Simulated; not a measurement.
The numbers below are computed, except where a source is named.
Problem. The mean radii <r> (bohr) of the occupied orbitals of an atom or ion are listed with their occupations. Level of theory: Dirac Kohn-Sham, LB94 model potential, spin-unpolarised, spherical densities, finite nucleus; Fermi nuclear charge, rms radius of each element as measured or else 0.836 A^(1/3) + 0.57 fm (a radial shooting solver on a logarithmic mesh with Libxc functionals).

orbital  occ.      <r>
1s1/2       2  0.01552
2s1/2       2  0.06393
2p1/2       2  0.05223
2p3/2       4  0.06112
3s1/2       2   0.1564
3p1/2       2   0.1460
3p3/2       1   0.1595

Name the element and its charge. Open shells, if any, fill j = l - 1/2 first.

Solution. Z = 84, polonium, charge +69: Po69+ in [Ne] 3s2 3p3. The 1s radius gives Z: for a bare nucleus <r> = (2 gamma + 1)/(2Z) with gamma = sqrt(1 - (Z/c)^2), 0.01536 bohr for Z = 84, and screening makes it slightly larger (0.01552 here). The occupations add up to 15, and the charge is Z minus that.

The calculation behind this took 0.04 s of wall time on one thread (processor not recorded).
